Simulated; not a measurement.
Consider the ligand exchange at the Si–C bond: `C#C[SiH2]S` + `BO` → `BO[SiH2]S` + `C#C`.

Computed with an electronic-structure code on PBE0-D4/def2-TZVP structures; ΔE is electronic, products minus reactants. CBS: MP2 limit from def2 TZ/QZ plus the TZ coupled-cluster correction, frozen cores. This one scheme is used for every species. DFT in def2-TZVPP. Each species was taken in one conformer, which may not be the lowest.

`C#C[SiH2]S`:

```xyz
8

C     1.893   -1.404   -0.103
C     0.851   -0.810    0.013
Si   -0.719    0.090    0.185
S    -0.347    2.052   -0.571
H     2.816   -1.929   -0.205
H    -1.116    0.127    1.613
H    -1.775   -0.600   -0.595
H    -1.602    2.475   -0.336
```

`BO`:

```xyz
5

B     0.365    0.209   -0.004
O    -0.882   -0.088    0.412
H     0.920    1.111    0.552
H     0.878   -0.414   -0.895
H    -1.282   -0.818   -0.066
```

`BO[SiH2]S`:

Cartesian coordinates in Å:
```
B 0.298 1.457 1.105
O 0.550 0.221 0.628
Si -0.409 -0.849 -0.194
S -0.065 -0.777 -2.287
H -0.803 1.931 0.996
H 1.194 2.049 1.637
H -0.077 -2.184 0.347
H -1.837 -0.498 -0.019
H 1.149 -1.350 -2.212
```

`C#C`:

Cartesian coordinates in Å:
```
C 0.493 -0.024 -0.339
C -0.493 0.024 0.339
H 1.369 -0.065 -0.942
H -1.369 0.065 0.942
```

```tsv
species	BLYP-D4 energy (Eh)
`C#C[SiH2]S`	-766.29646
`BO`	-101.92563
`BO[SiH2]S`	-790.90567
`C#C`	-77.33604
```

Q: Work out ΔE.

A: ΔE = (-790.90567) + (-77.33604) − (-766.29646) − (-101.92563) = -0.01962 Eh = -12.3 kcal/mol. CCSD(T)/CBS gives -13.2 kcal/mol.

Q: What do rigid-rotor, harmonic-oscillator terms from PBE0-D4/def2-TZVP frequencies (298.15 K, 1 bar) make of the CCSD(T)/CBS value? (Best estimate.)

A: Computed: ΔZPE = -0.8 kcal/mol, ΔH = -13.8 kcal/mol, ΔS = -17 J/(mol·K), ΔG = -12.6 kcal/mol. Modes under 50 cm⁻¹ make the entropy rough.

Largest T1 diagnostic among the species: 0.014.

In def2-TZVPP, CCSD(T) changes the Hartree–Fock value by +3.2 kcal/mol (the triples alone add +0.6 kcal/mol) and MP2 changes it by +3.7 kcal/mol. Leaving LDA and LC-ωPBE aside and taking each functional with its dispersion term where it has one, the values, not all of them listed here, spread over 4.8 kcal/mol, from BHLYP-D4 to revPBE-D4. LDA lies −1.2 kcal/mol from PBE without D4.

Wall times of runs on species here (4 to 9 atoms): revPBE-D4/def2-TZVPP single point (4 runs), 0.3 to 2.7 s each; PBE-D4/def2-TZVPP single point (4 runs), 0.4 to 3.7 s each; PBE0-D4/def2-TZVPP single point (4 runs), 0.4 to 4.5 s each; LC-wPBE/def2-TZVPP single point (2 runs), 3 to 3.7 s each; PBE0-D4/def2-TZVP relaxation (4 runs), 2.4 to 58 s each; PBE0-D4/def2-TZVP vibrational analysis (4 runs), 6 s to 2.5 min each. They ran on 2 threads of Arm Neoverse V1 or Intel Xeon Platinum 8175M (where recorded). Some hosts were shared, so the times are rough. The program was a development build.
